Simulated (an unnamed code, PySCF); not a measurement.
Reaction R1 → P1 + P2, each structure at its B3LYP-D3(BJ)/def2-SVP stationary point, reached from a drawn start (curvature not checked).
R1: C18H13N (SMILES c1ccc(-n2c3ccccc3c3ccccc32)cc1), charge 0, multiplicity 1.
P1, C12H8N (SMILES c1ccc2c(c1)[N]c1ccccc1-2) (charge 0, multiplicity 2, Z-matrix in Å and degrees):
```
C
C 1 1.3852
H 2 1.0928 1 121.33
C 2 1.4110 3 120.18 1 180.00
H 4 1.0925 2 119.30 3 0.00
C 4 1.4022 5 119.40 2 180.00
H 6 1.0923 4 119.43 5 0.00
C 6 1.3995 7 119.73 4 180.00
H 8 1.0916 6 121.83 7 0.00
C 8 1.4038 9 119.80 6 180.00
N 10 1.3740 8 126.87 9 0.00
C 11 1.3740 10 105.71 8 -180.00
C 12 1.4038 11 126.87 10 -180.00
H 13 1.0916 12 119.80 11 0.00
C 13 1.3995 14 121.83 12 180.00
H 15 1.0923 13 119.73 14 0.00
C 15 1.4022 16 119.43 13 180.00
H 17 1.0925 15 119.40 16 0.00
C 17 1.4110 18 119.30 15 180.00
C 19 1.3852 17 118.49 18 180.00
H 19 1.0928 20 121.33 12 180.00
```
P2: C6H5 (SMILES [c]1ccccc1), charge 0, multiplicity 2.

```json
[
 {"level": "HF/cc-pVDZ", "reaction energy (kcal/mol)": "42.33", "cost": "-"},
 {"level": "HF/cc-pVTZ", "reaction energy (kcal/mol)": "41.86", "cost": "-"},
 {"level": "PBE/def2-TZVPP", "reaction energy (kcal/mol)": "87.29", "cost": "×1"},
 {"level": "PBE-D3(BJ)/def2-TZVPP", "reaction energy (kcal/mol)": "92.43", "cost": "×1"},
 {"level": "PBE-D4/def2-TZVPP", "reaction energy (kcal/mol)": "93.23", "cost": "×1"},
 {"level": "r2SCAN/def2-TZVPP", "reaction energy (kcal/mol)": "85.72", "cost": "×2"},
 {"level": "r2SCAN-D3(BJ)/def2-TZVPP", "reaction energy (kcal/mol)": "88.05", "cost": "×2"},
 {"level": "r2SCAN-D4/def2-TZVPP", "reaction energy (kcal/mol)": "88.10", "cost": "×2"},
 {"level": "B3LYP/def2-TZVPP", "reaction energy (kcal/mol)": "83.03", "cost": "×2"},
 {"level": "B3LYP-D3(BJ)/def2-TZVPP", "reaction energy (kcal/mol)": "91.14", "cost": "×2"},
 {"level": "B3LYP-D4/def2-TZVPP", "reaction energy (kcal/mol)": "91.87", "cost": "×2"},
 {"level": "PBE0-D3(BJ)/def2-TZVPP", "reaction energy (kcal/mol)": "94.77", "cost": "×2"},
 {"level": "PBE0-D4/def2-TZVPP", "reaction energy (kcal/mol)": "95.31", "cost": "×2"},
 {"level": "wB97X-V/def2-TZVPP", "reaction energy (kcal/mol)": "96.73", "cost": "×5"},
 {"level": "wB97M-V/def2-TZVPP", "reaction energy (kcal/mol)": "97.47", "cost": "×4"},
 {"level": "MP2/cc-pVDZ", "reaction energy (kcal/mol)": "171.55", "cost": "×0.5"},
 {"level": "MP2/cc-pVTZ", "reaction energy (kcal/mol)": "178.92", "cost": "×2"},
 {"level": "MP2/CBS(cc-pVDZ, cc-pVTZ)", "reaction energy (kcal/mol)": "182.22", "cost": "×3"},
 {"level": "SCS-MP2/cc-pVDZ", "reaction energy (kcal/mol)": "162.01", "cost": "-"},
 {"level": "SCS-MP2/cc-pVTZ", "reaction energy (kcal/mol)": "169.84", "cost": "-"}
]
```

P less R. No zero-point or thermal terms; singlets are restricted closed shells; open shells are unrestricted. One arrangement of each flexible species, with no search for the lowest.

Correlated levels freeze the cores. CBS: X⁻³ extrapolation of the correlation energy, Hartree–Fock from the larger set.

Doubts at one or more of the structures used: a spin-contaminated determinant (HF/cc-pVDZ, HF/cc-pVTZ, MP2/cc-pVDZ, MP2/cc-pVTZ, MP2/CBS(cc-pVDZ, cc-pVTZ), SCS-MP2/cc-pVDZ, SCS-MP2/cc-pVTZ).

Programs: unnamed code (Gaussian orbitals); PySCF for the D3/D4 terms. Each number belongs to the level named beside it.

Costs are rough ratios of core time to PBE/def2-TZVPP (about 2.5 min over the structures, on one shared machine); a dash marks a level with no comparable run of its own.

The unnamed code is an electronic-structure program.
